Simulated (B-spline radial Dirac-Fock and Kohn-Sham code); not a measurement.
# Scattering functions of Mt⁷⁷⁺

System: meitnerium as Mt⁷⁷⁺, 1s2 2s2 2p6 3s2 3p6 3d10 4s2 4p2 (predicted ground configuration).

The run's input, task.json:

```json
{"items": [{
  "Z": 109,
  "q": 77,
  "cfg": [[1, 0, 2], [2, 0, 2], [2, 1, 6], [3, 0, 2], [3, 1, 6], [3, 2, 10], [4, 0, 2], [4, 1, 2]],
  "A": 277,
  "rrms": 6.0196,
  "do": ["scatter"],
  "s": [0.0, 0.05, 0.06, 0.08, 0.1, 0.12, 0.15, 0.19, 0.24, 0.3, 0.37, 0.46, 0.58, 0.72, 0.89, 1.11, 1.39, 1.73, 2.16, 2.69, 3.35, 4.17, 5.2],
  "pz": [0, 0.1, 0.2, 0.3, 0.4, 0.5, 0.6, 0.8, 1.0, 1.2, 1.4, 1.6, 1.8, 2.0, 2.5, 3.0, 4.0, 5.0, 7.0, 10.0, 15.0, 20.0, 30.0, 40.0, 60.0, 100.0],
  "hv_scatter": [1000, 8047.8, 10000, 30000, 50000, 100000, 500000, 1000000]
}]}
```

Command: `python xray_run.py task.json out`

Level of theory: Dirac-Fock densities; a radial atomic solver. f₀ is the Fourier transform of the spherical electron density, S the Waller-Hartree incoherent function, and s = sin θ/λ. The electron scattering factor follows from the Mott-Bethe formula f_e = 0.023934 Å⁻¹·(Z − f₀)/s².

| s (Å⁻¹) | f₀ | S | f_e (Å) |
| --- | --- | --- | --- |
| 0 | 32.000 | 0.000 | – |
| 0.05 | 31.991 | 0.010 | 737.258 |
| 0.06 | 31.986 | 0.015 | 512.012 |
| 0.08 | 31.976 | 0.026 | 288.046 |
| 0.1 | 31.962 | 0.041 | 184.382 |
| 0.12 | 31.946 | 0.058 | 128.071 |
| 0.15 | 31.915 | 0.091 | 81.998 |
| 0.19 | 31.864 | 0.145 | 51.141 |
| 0.24 | 31.783 | 0.231 | 32.085 |
| 0.3 | 31.663 | 0.358 | 20.567 |
| 0.37 | 31.490 | 0.540 | 13.551 |
| 0.46 | 31.218 | 0.821 | 8.798 |
| 0.58 | 30.773 | 1.273 | 5.566 |
| 0.72 | 30.146 | 1.891 | 3.641 |
| 0.89 | 29.249 | 2.741 | 2.410 |
| 1.11 | 27.910 | 3.939 | 1.575 |
| 1.39 | 26.015 | 5.515 | 1.028 |
| 1.73 | 23.596 | 7.371 | 0.683 |
| 2.16 | 20.611 | 9.527 | 0.453 |
| 2.69 | 17.326 | 11.883 | 0.303 |
| 3.35 | 13.975 | 14.411 | 0.203 |
| 4.17 | 10.813 | 17.037 | 0.135 |
| 5.2 | 8.083 | 19.772 | 0.089 |

f₀ starts at the number of electrons, 32, and has fallen to half at s ≈ 2.95 Å⁻¹. The sum of ⟨r²⟩ over the electrons is 0.5135 bohr². For an ion f_e diverges as s goes to zero, because of the net charge.

Values without a named source are computed, but for edge energies of neutral atoms, which are taken from tables.
